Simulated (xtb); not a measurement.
xtb input (GFN2-xTB):

```bash
xtb mol.xyz --gfn 2 --ohess tight --chrg 0 --uhf 1
```
mol.xyz:
```
2

C      0.60448175     0.11780940    -0.02763087
N     -0.59419128    -0.09001346     0.01132421
```

End of the output:

```
    mode    ω/cm⁻¹     T·S(HO)/kcal·mol⁻¹    T·S(FR)/kcal·mol⁻¹   T·S(vib)
   ------------------------------------------------------------------------
   ------------------------------------------------------------------------

   temp. (K)  partition function   enthalpy   heat capacity  entropy
                                   cal/mol     cal/K/mol   cal/K/mol   J/K/mol
 298.15  VIB   1.00                    0.073      0.003      0.000
         ROT   103.                  592.502      1.987     11.188
         INT   103.                  592.574      1.990     11.189
         TR   0.128E+27             1481.254      4.968     35.688
         TOT                        2073.8282     6.9582    46.8771   196.1337

       T/K    H(0)-H(T)+PV         H(T)/Eh          T*S/Eh         G(T)/Eh
   ------------------------------------------------------------------------
    298.15    0.330486E-02    0.870689E-02    0.222728E-01   -0.135659E-01
   ------------------------------------------------------------------------

         :::::::::::::::::::::::::::::::::::::::::::::::::::::
         ::                  THERMODYNAMIC                  ::
         :::::::::::::::::::::::::::::::::::::::::::::::::::::
         :: total free energy          -4.909539734464 Eh   ::
         ::.................................................::
         :: total energy               -4.895973814555 Eh   ::
         :: zero point energy           0.005402033632 Eh   ::
         :: G(RRHO) w/o ZPVE           -0.018967953542 Eh   ::
         :: G(RRHO) contrib.           -0.013565919910 Eh   ::
         :::::::::::::::::::::::::::::::::::::::::::::::::::::

optimized geometry written to: xtbopt.xyz

           -------------------------------------------------
          | TOTAL ENERGY               -4.895973814555 Eh   |
          | TOTAL ENTHALPY             -4.887266925293 Eh   |
          | TOTAL FREE ENERGY          -4.909539734464 Eh   |
          | GRADIENT NORM               0.000195568471 Eh/α |
          | HOMO-LUMO GAP               4.682499884885 eV   |
           -------------------------------------------------

------------------------------------------------------------------------
Note: The following floating-point exceptions are signalling: IEEE_DENORMAL
normal termination of xtb
------------------------------------------------------------------------
 total:
 SCF:
 ANC optimizer:
 analytical hessian:
```
